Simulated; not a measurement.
Start from `CO[SiH](Cl)C#N` and change one atom or group to get `CO[SiH](Cl)I`.

PBE0-D4/def2-TZVP geometries, multiplicity 1. Each molecule was computed in one conformer, which needn't be the lowest.

Elements past krypton have def2 core potentials.

```json
{"property": "HOMO energy (PBE0/def2-TZVPP) / eV", "`CO[SiH](Cl)C#N`": "-9.33"}
{"property": "HOMO energy (PBE/def2-TZVPP) / eV", "`CO[SiH](Cl)C#N`": "-7.75"}
{"property": "size of the dipole moment (ωB97M-V/def2-TZVPP) / D", "`CO[SiH](Cl)C#N`": "2.89"}
{"property": "HOMO–LUMO gap (PBE0/def2-TZVPP) / eV", "`CO[SiH](Cl)C#N`": "8.34"}
{"property": "size of the dipole moment (B3LYP/def2-TZVPP) / D", "`CO[SiH](Cl)C#N`": "2.90"}
{"property": "zero-point energy (PBE0-D4/def2-TZVP) / kJ/mol", "`CO[SiH](Cl)C#N`": "163.4"}
```

**Question.** What does the change do to each property? (Best estimate.)

**Answer.** The program gave:
| property | `CO[SiH](Cl)I` | shift |
| --- | --- | --- |
| HOMO energy (PBE0/def2-TZVPP) / eV | -7.88 | 1.45 |
| HOMO energy (PBE/def2-TZVPP) / eV | -6.73 | 1.02 |
| size of the dipole moment (ωB97M-V/def2-TZVPP) / D | 2.04 | -0.85 |
| HOMO–LUMO gap (PBE0/def2-TZVPP) / eV | 7.33 | -1.01 |
| size of the dipole moment (B3LYP/def2-TZVPP) / D | 1.98 | -0.92 |
| zero-point energy (PBE0-D4/def2-TZVP) / kJ/mol | 142.4 | -21.0 |

With PBE0 the HOMO rises by 1.45 eV and the LUMO rises by 0.44 eV, so the gap narrows by about 1.01 eV. PBE moves the HOMO by 1.02 eV and ωB97M-V by 1.69 eV. The zero-point energy changes by -21.0 kJ/mol with -3 modes. Dipoles are sizes alone; their direction can turn.

B3LYP here is the variant with VWN-RPA as its local correlation; programs differ in this.

Spin–orbit coupling is left out; it splits and shifts lone-pair levels of the heavy atoms by tenths of an eV.

Positive LUMOs are unbound, so they and the gaps depend on the basis.

Wall-clock times of runs on species here (9 to 10 atoms): PBE0-D4/def2-TZVPP single point (2 runs), 3.9 to 7 s each; B97M-V/def2-TZVPP single point (2 runs), 12 to 20 s each; wB97M-V/def2-TZVPP single point (2 runs), 14 to 24 s each; PBE0-D4/def2-TZVP relaxation (2 runs), 60 to 96 s each; PBE0-D4/def2-TZVP vibrational analysis (2 runs), 3 to 4.9 min each. They ran on 4 threads of Arm Neoverse V1 (where recorded). Some hosts were shared, and the program was a development build.
